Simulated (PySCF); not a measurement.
**Fr⁵⁹⁺ (francium, charge +59) across methods**

[Ar] 3d10, closed-shell 1S. Calculation: PySCF 2.14, in an uncontracted even-tempered set (17 s from 16 bohr⁻², ratio 2.5; 13 p from 21 bohr⁻², ratio 2.5; 7 d from 21 bohr⁻², ratio 2.5; 4 f from 87 bohr⁻², ratio 2.7; 3 g from 130 bohr⁻², ratio 2.7); the spin-free X2C one-electron Hamiltonian (Gaussian nucleus).

| method | E (hartree) | mean ε 3s (eV) | mean ε 3p (eV) | mean ε 3d (eV) | Σ⟨r²⟩ (bohr²) | ⟨S²⟩ |
| --- | --- | --- | --- | --- | --- | --- |
| r2SCAN | -21339.52 | -7902.7 | -7110.3 | -6353.1 | 0.5019 | 0.000 |
| UHF | -21336.59266 | -8019.2 | -7208.6 | -6432.6 | 0.5017 | 0.000 |
| revPBE | -21340.12 | -7879.4 | -7093.8 | -6345.1 | 0.5021 | 0.000 |
| PBEsol | -21332.64 | -7876.3 | -7092.2 | -6344.3 | 0.5023 | 0.000 |
| PBE0 | -21338.95 | -7914.6 | -7122.9 | -6367.5 | 0.5021 | 0.000 |
| LDA | -21324.31 | -7872.8 | -7090.9 | -6344.0 | 0.5024 | 0.000 |

Q: Estimate the same row for PBE.

A: E (hartree) = -21339.19; mean ε 3s (eV) = -7878.9; mean ε 3p (eV) = -7093.6; mean ε 3d (eV) = -6345.0; Σ⟨r²⟩ (bohr²) = 0.5022; ⟨S²⟩ = 0.000.

Spin-orbit coupling, which splits the p, d and f shells strongly at this Z, is absent.
